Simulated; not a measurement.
The structure below was handed to an optimiser as a first guess. Al2(mu-H)2F4 (intended: bonds 1 Al–Al, 4 Al–F, 4 Al–H), every atom displaced at random, sigma 0.20 A.

```xyz
8

Al     1.2509     0.0413    -0.1685
Al    -1.3812    -0.1899     0.0617
H     -0.0382     1.0873     0.2287
F      2.1454     0.0092     1.2591
F      2.1895     0.2261    -1.4116
H      0.4030    -1.1825    -0.2244
F     -2.1719    -0.1694     1.3914
F     -2.3975     0.1779    -1.1364
```
Charge 0, spin multiplicity 1.

Level of theory: PBE0/def2-TZVP, restricted as run.

After 6 energy evaluations the energy has fallen by 30.2 kcal/mol and the intended bonds are there. Against the start: Newly counted as a bond: Al2–H6 (2.06 → 1.73 Å). The end point (D2h): minimum.

Final geometry:
Bond lengths (Å): Al1–Al2 2.536, Al1–H3 1.730, Al1–F4 1.633, Al1–F5 1.633, Al1–H6 1.730, Al2–H3 1.730, Al2–H6 1.730, Al2–F7 1.633, Al2–F8 1.633; angles (°): Al2–Al1–H3 42.9, Al2–Al1–F4 117.9, Al2–Al1–F5 118.0, Al2–Al1–H6 42.9, H3–Al1–F4 110.1, H3–Al1–F5 110.1, H3–Al1–H6 85.7, F4–Al1–F5 124.1, F4–Al1–H6 110.1, F5–Al1–H6 110.1, Al1–Al2–H3 42.9, Al1–Al2–H6 42.9, Al1–Al2–F7 117.9, Al1–Al2–F8 118.0, H3–Al2–H6 85.7, H3–Al2–F7 110.1, H3–Al2–F8 110.1, H6–Al2–F7 110.1, H6–Al2–F8 110.1, F7–Al2–F8 124.1, Al1–H3–Al2 94.3, Al1–H6–Al2 94.3.

Bonds are judged by distance (1.2 times the sum of covalent radii, 1.32 for bridging hydrogen, 1.5 where pieces are held stiffly; atoms across a flat four-ring of two O, N, S or halogen bridges, and doubly bridged s-block atoms, are not joined).
